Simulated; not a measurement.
`[F][SnH]([F])[SiH3]` + `C=C[Si](N)(O)Cl` → `C=C[Si](N)(Cl)O[SiH3]` + `[F][SnH2][F]`  (cleavage of the Si–Sn bond)

Isolated molecules relaxed with PBE0-D4/def2-TZVP; ΔE leaves out vibrations. CCSD(T)/CBS is the MP2 limit (def2-TZVPP, def2-QZVPP) plus CCSD(T) − MP2 in def2-TZVPP, frozen cores. DFT in def2-TZVPP. def2 core potentials past Kr. For Sn outer-core shells are correlated without core-valence functions, which leaves a few kJ/mol of doubt a bond. One conformer a species, not always the lowest.

```tsv
level	ΔE (kcal/mol)
ωB97X-V	-17.7
PBE0	-13.4
MP2/def2-QZVPP	-18.5
MP2/CBS(def2)	-17.8
```

(1) What does CCSD(T)/CBS give? (Estimate.)

Largest T1 diagnostic among the species: 0.014.

## Answers

(1) The program gave: -17.2 kcal/mol. The listed levels differ from it by -0.5, 3.8, -1.3, -0.6 kcal/mol.

The D4 term adds −1.3 kcal/mol with B3LYP and −0.8 kcal/mol with PBE0; it sums over pairs of atoms, weighted by their polarisabilities, and B3LYP, whose exchange is more repulsive, gets the larger term. In def2-TZVPP, CCSD(T) changes the Hartree–Fock value by +5.1 kcal/mol (the triples alone add +0.7 kcal/mol) and MP2 changes it by +4.5 kcal/mol.

B3LYP here is the variant with VWN-RPA as its local correlation; programs differ in this.

CCSD(T)/CBS has its own doubt, a few kJ/mol and more with outer-core shells, so smaller differences from it don't rank the levels.

Wall times of runs on species here (5 to 15 atoms): PBE0-D4/def2-TZVPP single point (4 runs), 0.95 to 6 s each on 2 to 4 threads, plus one NVIDIA H100 GPU for 2 of the runs; PBE0-D4/def2-TZVP vibrational analysis (2 runs), 9.5 to 83 s each on 2 to 4 threads. They ran on AMD EPYC 7R13 or Intel Xeon Platinum 8175M (where recorded). Some hosts and some GPUs were shared, so the times are rough. The program was a development build.
